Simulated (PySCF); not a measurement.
Precursor series Mo F-OH. All species are isolated molecules in the gas phase. One relaxed conformer stands for each flexible species; it need not be the lowest.

The HOMO–LUMO gap from two functionals at the same geometries (TPSS-D3(BJ)/def2-SVP), both in PySCF: PBE-D3(BJ)/def2-TZVP and TPSSh-D3(BJ)/def2-TZVP. 

```csv
species,PBE-D3(BJ)/def2-TZVP (eV),TPSSh-D3(BJ)/def2-TZVP (eV)
0 of 6 F replaced by OH,4.37,5.46
1 of 6 F replaced by OH,3.94,4.98
2 of 6 F replaced by OH ([Mo(F)4(OH)2]),3.86,4.88
3 of 6 F replaced by OH,3.30,4.31
4 of 6 F replaced by OH ([Mo(F)2(OH)4]),3.39,4.37
5 of 6 F replaced by OH,3.24,4.20
6 of 6 F replaced by OH ([Mo(OH)6]),2.94,3.92
```

Over these rows, drawn at random from the members with no instability flagged (it was tested for open shells, ions and some series alone), PBE minus TPSSh-D3(BJ): mean -1.01 eV, from -1.09 eV to -0.96 eV.
